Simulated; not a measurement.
H3AlSi, SMILES `[AlH2][SiH]` (charge 0, multiplicity 3).

Cartesian coordinates (Å):
```xyz
5

Al    -0.8596     0.0080    -0.0159
Si     1.4320    -0.5967    -0.3039
H     -1.9548    -0.9761    -0.5949
H     -1.2185     1.3569     0.7384
H      2.6009     0.2079     0.1763
```
Charge 0, spin multiplicity 3.

Q: For a triplet, CAS(2e,2o) is a single configuration with both active orbitals singly occupied, so CASSCF equals ROHF. Give the CASSCF energy, the corrected energy and the weight of the reference for the program with frozen-core fic-MRCISD+Q@CASSCF(2e,2o)/cc-pVTZ // PBE0-D3(BJ)/def2-TZVP.

A: 
| Quantity | Result |
|---|---|
| CASSCF energy | -532.5440 Ha |
| corrected energy | -532.7545 Ha |
| weight of the reference | 0.895 |
